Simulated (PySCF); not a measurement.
The metal is changed in M(amd)2. All species are isolated molecules in the gas phase. One relaxed conformer stands for each flexible species; it need not be the lowest. Multiplicities are imposed; where one is given, others were not computed.

All values below come from TPSSh-D3(BJ)/def2-TZVP // PBE-D3(BJ)/def2-SVP in PySCF. 

| species | charge on the central atom (Mulliken) (e) | coordination number | charge on the central atom (meta-Löwdin) (e) |
|---|---|---|---|
| M = Mn, multiplicity 2 | 0.54 | [?] | [?] |
| M = Mn, multiplicity 4 ([Mn(formamidinato)2] (excited quartet)) | [?] | 6 | 0.90 |
| M = Mn, multiplicity 6 ([Mn(formamidinato)2] (lower sextet)) | 0.71 | 6 | 1.17 |
| M = Fe, multiplicity 3 | 0.46 | 6 | [?] |
| M = Fe, multiplicity 5 ([Fe(formamidinato)2] (quintet; the order of the spin states depends on the level)) | 0.53 | 6 | 1.07 |
| M = Co, multiplicity 2 ([Co(formamidinato)2] (doublet; the order of the spin states depends on the level)) | [?] | [?] | 0.78 |
| M = Co, multiplicity 4 ([Co(formamidinato)2] (quartet; the order of the spin states depends on the level)) | 0.47 | 6 | 1.06 |
| M = Ni, multiplicity 1 | 0.35 | 6 | 0.75 |
| M = Ni, multiplicity 3 ([Ni(formamidinato)2] (excited triplet)) | 0.46 | 6 | 0.96 |

Fill in the missing entries.


- M = Mn, multiplicity 2, coordination number: 6
- M = Mn, multiplicity 2, charge on the central atom (meta-Löwdin) (e): 0.83
- M = Mn, multiplicity 4 ([Mn(formamidinato)2] (excited quartet)), charge on the central atom (Mulliken) (e): 0.55
- M = Fe, multiplicity 3, charge on the central atom (meta-Löwdin) (e): 0.82
- M = Co, multiplicity 2 ([Co(formamidinato)2] (doublet; the order of the spin states depends on the level)), charge on the central atom (Mulliken) (e): 0.33
- M = Co, multiplicity 2 ([Co(formamidinato)2] (doublet; the order of the spin states depends on the level)), coordination number: 6
